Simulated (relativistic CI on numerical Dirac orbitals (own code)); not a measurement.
**Radial parameters of At68+**

Computed by Dirac-Coulomb-Breit CI, orbitals from a KLI potential per configuration, a model potential for QED, unscaled Slater integrals (own radial code, finite nucleus).

Slater integrals F^k, G^k are unscaled and averaged over j, outside the closed core [Ne]; ζ comes from projecting the Hamiltonian with its Breit term on Σ l·s of the shell.

- 3s2 3p5: ζ(3p) = 3.6913e+06 cm⁻¹; <r>(3p) = 0.1541, <r^2>(3p) = 0.0276 (bohr units).
- 3s2 3p4 3d: F^2(3p,3p) = 627770, ζ(3p) = 3.6896e+06, F^2(3p,3d) = 636430, G^1(3p,3d) = 661980, G^3(3p,3d) = 446080, ζ(3d) = 484770 cm⁻¹; <r>(3p) = 0.1541, <r^2>(3p) = 0.02762, <r>(3d) = 0.1379, <r^2>(3d) = 0.02193 (bohr units).
- 3s 3p5 3d: G^1(3s,3p) = 806470, ζ(3p) = 3.6897e+06, G^2(3s,3d) = 521160, F^2(3p,3d) = 636230, G^1(3p,3d) = 661870, G^3(3p,3d) = 445970, ζ(3d) = 486520 cm⁻¹; <r>(3s) = 0.1551, <r^2>(3s) = 0.02758, <r>(3p) = 0.1542, <r^2>(3p) = 0.02764, <r>(3d) = 0.1379, <r^2>(3d) = 0.02195 (bohr units).

Averages of the first 10 configurations, taken without configuration mixing, which lowers the lowest level and can move excited configurations by several eV; other configurations of the list can lie among them:

```csv
Configuration,Parity,States,Average energy above the lowest level (eV)
3s2 3p5,odd,6,237.7
3s2 3p4 3d,even,150,854.8
3s 3p6,even,2,964.6
3s 3p5 3d,odd,120,1569.6
3s 3p4 3d2,even,1350,2185.1
3p6 3d,even,10,2312.3
3s2 3p3 3d 4p,even,1200,4733.2
3s2 3p4 4s,even,30,3835.9
3s 3p4 3d 4s,even,600,5156.9
3p6 4s,even,2,5300.6
```

Time and hardware: the run behind this took 2.3 s of wall time on one thread of Arm Neoverse N1. The host was shared with other jobs, which can slow a run.
